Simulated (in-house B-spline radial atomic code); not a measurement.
Atomic self-consistent-field run: the dubnium ion Db⁶⁺ (with a hole in an inner shell). Computed with a radial B-spline atomic code at the basis-set limit: Dirac-Hartree-Fock, average of the jj configuration, Fermi nucleus of rms radius 5.95995 fm.

In the input, a minus or plus after the letter marks the j = l - 1/2 or j = l + 1/2 subshell.

Command:
```bash
python run_scf.py task.json out
```
Settings (nuclear radius in fm, mass in u):
```
Z                105
configuration    1s2 2s2 2p-1 2p+4 3s2 3p6 3d10 4s2 4p6 4d10 4f14 5s2 5p6 5d10 5f14 6s2 6p6
hamiltonian      dirac
method           hf
spin_polarised   False
nucleus          fermi
rms_radius       5.95995
atomic_mass      268.12567
speed_of_light   137.035999084
```

Output (hartree, bohr):
```
 radial grid: 68 intervals, B-splines of order 8, outer radius 28.6567 bohr

 iter        energy (Eh)    residual
    1      -38516.428637    3.52e+00
    2      -38534.844214    8.93e-01
    3      -38549.752926    2.03e-01
    4      -38550.363005    7.09e-02
    5      -38550.412299    1.75e-02
    6      -38550.416848    6.28e-03
    7      -38550.417660    7.69e-04
    8      -38550.417679    2.30e-04
    9      -38550.417680    8.50e-06
   10      -38550.417680    6.40e-07

 total energy                    -38550.41768
 kinetic                           50978.1477
 electron-nucleus                -102821.9564
 electron-electron                 13293.3910

 first-order corrections (not in the total)
   Gaunt                            61.9821
   retardation                      -6.4900
   frequency dependence             -1.9545
   self-energy                      61.4294
   Uehling                         -19.2126
   Wichmann-Kroll                    1.1591
   recoil                            0.0452

 orbital      occ     eigenvalue          <r>       <r^2>       <1/r>       r_max    small
 1s1/2      2.000     -5986.1763    0.0110498  0.00017543     159.218    0.006218  1.75e-01
 2s1/2      2.000     -1198.2866    0.0452808  0.00250691     41.8406     0.03897  4.27e-02
 2p1/2      1.000     -1166.2914    0.0359395  0.00167776     41.8875     0.02651  4.29e-02
 2p3/2      4.000      -883.1068     0.047831  0.00279316     26.7464     0.03716  3.42e-02
 3s1/2      2.000      -322.3984     0.118577   0.0162773     14.9739      0.1108  1.50e-02
 3p1/2      2.000      -305.4942     0.110225     0.01436     15.0079      0.1016  1.52e-02
 3p3/2      4.000      -237.8655       0.1316    0.020194     10.8546      0.1221  1.24e-02
 3d3/2      4.000      -211.9809     0.112532   0.0148748     10.7496     0.09279  1.23e-02
 3d5/2      6.000      -199.5281     0.118512   0.0163733     10.0623     0.09802  1.17e-02
 4s1/2      2.000       -92.7349     0.254617   0.0733725     6.40663       0.245  5.73e-03
 4p1/2      2.000       -84.6451     0.250752   0.0717802     6.32624      0.2397  5.67e-03
 4p3/2      4.000       -65.5698     0.289441   0.0952618     4.95268      0.2775  4.69e-03
 4d3/2      4.000       -52.8853     0.281563   0.0913365     4.78153      0.2635  4.45e-03
 4d5/2      6.000       -49.5719     0.292431   0.0982962     4.53712      0.2738  4.23e-03
 4f5/2      6.000       -32.6763     0.272783   0.0860455     4.30811       0.226  3.87e-03
 4f7/2      8.000       -31.7106     0.278005   0.0892165     4.21482      0.2305  3.78e-03
 5s1/2      2.000       -25.1094     0.513774    0.295231     2.90522      0.4939  2.02e-03
 5p1/2      2.000       -21.5600     0.526007    0.310905     2.80069      0.5012  1.93e-03
 5p3/2      4.000       -16.4185     0.604223    0.409825     2.28483      0.5734  1.55e-03
 5d3/2      4.000       -11.1315     0.650397    0.479987     2.07073      0.5993  1.32e-03
 5d5/2      6.000       -10.3519     0.676219    0.518563     1.97154      0.6216  1.23e-03
 5f5/2      6.000        -4.1490       0.8325    0.811478     1.56046      0.6946  8.13e-04
 5f7/2      8.000        -4.0043     0.853433    0.853371     1.51883       0.709  7.77e-04
 6s1/2      2.000        -6.3152      1.09217     1.32965     1.25406       1.015  5.45e-04
 6p1/2      2.000        -5.0338      1.17047     1.53177     1.15972       1.075  4.79e-04
 6p3/2      4.000        -4.0031      1.37528     2.10846    0.944002       1.258  3.45e-04
```

Run time, properties included: 1.6 s on 1 thread of Arm Neoverse V1, with other jobs on the host.

For the Dirac Hamiltonian the kinetic term is c α·p + (β - 1)c².
